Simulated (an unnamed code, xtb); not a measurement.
One start relaxed at several levels (xtb for GFN2-xTB, else the unnamed code in def2-TZVP; the unnamed code runs unrestricted): ZnCl2 (intended: bonds Zn1–Cl2, Zn1–Cl3), all coordinates scaled by 1.25.

```xyz
3

Zn     0.0000     0.0000     0.0000
Cl    -1.1110     0.2857    -2.4138
Cl     1.1110    -0.2857     2.4138
```
Charge 0, spin multiplicity 3.

The start has about D∞h symmetry, which a relaxation tends to keep; saddle points are then followed down their imaginary modes, and whether a run stops on one can hang on numerical noise. Bonds are judged by distance (1.2 times the sum of covalent radii, 1.32 for bridging hydrogen, 1.5 where pieces are held stiffly; atoms across a flat four-ring of two O, N, S or halogen bridges, and doubly bridged s-block atoms, are not joined).

The multiplicity alone is fixed; the levels may sit in different spatial states.

```tsv
level	first stationary point	lowering from it (kcal/mol)	final structure	point group	Cl–Zn bonds (Å)	lowest mode (cm⁻¹)	rough cost (core-s, shared machine)
GFN2-xTB	saddle of order 2, 55i, 55i cm⁻¹	16.5	same bonds	C2v	2.426	162	-
PBE	saddle of order 2, 59i, 58i cm⁻¹	18.9	same bonds	C2v	2.364	167	300
PBE0	saddle of order 3, 212i, 72i, 69i cm⁻¹	9.7	separated ClZn + Cl (closest contact Zn···Cl 4.4 Å)	C∞v	2.161	-	400
```

The multiplicity was held at 3; other spin states were not compared, and one may lie lower.
GFN2-xTB: This xTB method has no spin polarisation; the multiplicity only sets the occupations.
PBE: At the end point <S²> = 2.00.
PBE0: Another start of this set ends 18.4 kcal/mol lower at this level (the intended structure, bonds Zn1–Cl2, Zn1–Cl3; C2v).
PBE0: At the end point <S²> = 2.01.
PBE0: At the end point: Which piece holds the spin is not read from the run.
PBE0: At the end point: Distances between the pieces and their soft modes are only loosely converged.
